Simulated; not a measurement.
Program: an electronic-structure code.

The input (input.yaml):

```yaml
crystal:
  periodic: [false, false, false]
  atoms:
    - { symbol: "N", position_ang: [-0.559694, 1.320845, 0.556542] }
    - { symbol: Si, position_ang: [0.228683, 0.179116, -0.46759] }
    - { symbol: O, position_ang: [1.697841, -0.124657, 0.285308] }
    - { symbol: Se, position_ang: [-0.770651, -1.881512, -0.911262] }
    - { symbol: H, position_ang: [-0.630737, 1.134283, 1.559988] }
    - { symbol: H, position_ang: [-1.390424, 1.806556, 0.210818] }
    - { symbol: H, position_ang: [0.29572, 0.780983, -1.840832] }
    - { symbol: H, position_ang: [2.038621, -1.00997, 0.062314] }
    - { symbol: H, position_ang: [-0.82076, -2.251844, 0.527514] }
magnetization:
  spin_polarized: true
  initial_magnetization: 1
basis:
  gaussian: { orbitals: def2-SVP }
hamiltonian:
  xc: pbe
neb:
  order_check: false
  images: 2
  f_tol: 0.05
  max_iterations: 8
  initial_path: idpp
  climbing: true
  final_atoms:
    - { symbol: "N", position_ang: [-0.67374802, 1.00263722, 0.68691635] }
    - { symbol: Si, position_ang: [0.26252462, 0.05977822, -0.40900584] }
    - { symbol: O, position_ang: [1.67979736, -0.23592394, 0.44312723] }
    - { symbol: Se, position_ang: [-1.00523141, -1.76800565, -1.00551931] }
    - { symbol: H, position_ang: [-0.24953864, 1.78132616, 1.19626744] }
    - { symbol: H, position_ang: [-1.67413786, 1.132242, 0.53246553] }
    - { symbol: H, position_ang: [0.63157672, 0.62587916, -1.76016078] }
    - { symbol: H, position_ang: [2.41377704, -0.5475159, -0.11521601] }
    - { symbol: H, position_ang: [-1.29642082, -2.09661727, 0.41392538] }
```

Run as:

```bash
$ dft run input.yaml --threads 2 --pin off --max-ram 3072MiB --backend cpu --events-out ev --progress --plain --runs-dir out
```

**Question.** What happens when this is run?

**Answer.** The program refused the input.

```
Error: a molecule whose nuclei and cores have a total charge of 68 cannot have a net charge of 0 together with 1 unpaired electrons
```

Cost: the PBE/def2-SVP path search behind this (9 atoms in its input) lasted 0.03 s of wall time on 2 threads of Intel Xeon Platinum 8488C (Sapphire Rapids), with a peak memory of 0.065 GiB. The host was shared with other jobs. The program was a development build.
